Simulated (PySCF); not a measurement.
Ga(Cp) (C5H5Ga), SMILES [Ga+].c1cc[cH-]c1 (of its parts, which are bonded in the computed structure), neutral, multiplicity 1. Atoms are numbered in the order given.

```xyz
11

Ga     0.0000     0.0000    -1.1394
C     -0.7142     0.9830     1.0081
C      0.7142     0.9830     1.0081
C      1.1556    -0.3755     1.0081
C      0.0000    -1.2150     1.0081
C     -1.1556    -0.3755     1.0081
H     -1.3592     1.8707     1.0155
H      1.3592     1.8707     1.0155
H      2.1992    -0.7146     1.0155
H      0.0000    -2.3123     1.0155
H     -2.1992    -0.7146     1.0155
```

Geometry: PBE-D3(BJ)/def2-SVP. The isomer is the one that the SMILES or the coordinates give; other isomers of the formula were not compared.

The numbers are results of PBE-D3(BJ)/def2-SVP (PySCF 2.14.0), not measurements.

Frequencies are harmonic and unscaled.

Modes within 1.5 cm⁻¹ of each other (mostly degenerate sets) share a row, with their intensities summed.

Computed normal modes with their intensities:
| mode | ν (cm⁻¹) | IR (km/mol) | moving atoms (share of kinetic energy) |
|---|---|---|---|
| 1 | 182 | 38.6 | Ga 48 %, C 46 % |
| 2–3 | 201 | 8.3 | C 70 %, H 17 %, Ga 13 % |
| 4–5 | 570 | 0.0 | C 86 %, H 14 % |
| 6–7 | 774 | 4.7 | H 78 %, C 22 % |
| 8 | 777 | 160.3 | H 90 %, C 10 % |
| 9–10 | 816 | 0.0 | C 85 %, H 15 % |
| 11–12 | 872 | 0.0 | H 85 %, C 15 % |
| 13–14 | 998 | 27.0 | H 72 %, C 28 % |
| 15–16 | 1040 | 0.0 | H 84 %, C 16 % |
| 17 | 1123 | 5.0 | C 90 %, H 10 % |
| 18 | 1230 | 0.0 | H 77 %, C 23 % |
| 19–20 | 1379 | 0.0 | C 92 %, H 8 % |
| 21–22 | 1429 | 12.2 | C 70 %, H 30 % |
| 23–24 | 3160 | 0.0 | H 92 %, C 8 % |
| 25–26 | 3175 | 2.4 | H 91 %, C 9 % |
| 27 | 3186 | 2.9 | H 90 %, C 10 % |
